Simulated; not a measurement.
Calculated with an electronic-structure code (gas phase, PBE0-D4/def2-TZVP geometries, no zero-point term in ΔE). CCSD(T)/CBS adds triple-zeta CCSD(T) − MP2 to the extrapolated MP2 energy (def2 sets, frozen cores). This one scheme is used for every species. DFT in def2-TZVPP. Each species was taken in one conformer, which may not be the lowest.

`O[Si](O)(O)CF` + `[OH][AlH2]` → `O[Si](O)(O)[O][AlH2]` + fluoromethane  (ligand exchange at the Si–C bond)

CCSD(T)/CBS gives -1.62 eV.

Another level gave -1.68 eV. Which?
A. B2PLYP/def2-TZVPP
B. PBE0-D4/def2-TZVPP
C. r2SCAN-D4/def2-TZVPP
D. SCS-MP2/def2-TZVPP

D. SCS-MP2/def2-TZVPP -1.68, PBE0-D4 -1.53, B2PLYP -1.62, r2SCAN-D4 -1.58 eV.

Largest T1 diagnostic among the species: 0.012.

From PBE to PBE0 (25 % exact exchange), in def2-TZVPP and without D4, ΔE moves by −0.12 eV. In def2-TZVPP, CCSD(T) changes the Hartree–Fock value by +0.25 eV (the triples alone add +0.04 eV) and MP2 changes it by +0.23 eV.

CCSD(T)/CBS has its own doubt, a few kJ/mol and more with outer-core shells, so smaller differences from it don't rank the levels.

Wall times of runs on species here (5 to 11 atoms): PBE0-D4/def2-TZVPP single point (4 runs), 0.55 to 7 s each; CCSD(T)/def2-TZVPP single point (4 runs), 1.5 s to 8.5 min each. They ran on 2 to 4 threads of AMD EPYC or Arm Neoverse V1 (where recorded). Some hosts were shared, and the program was a development build.
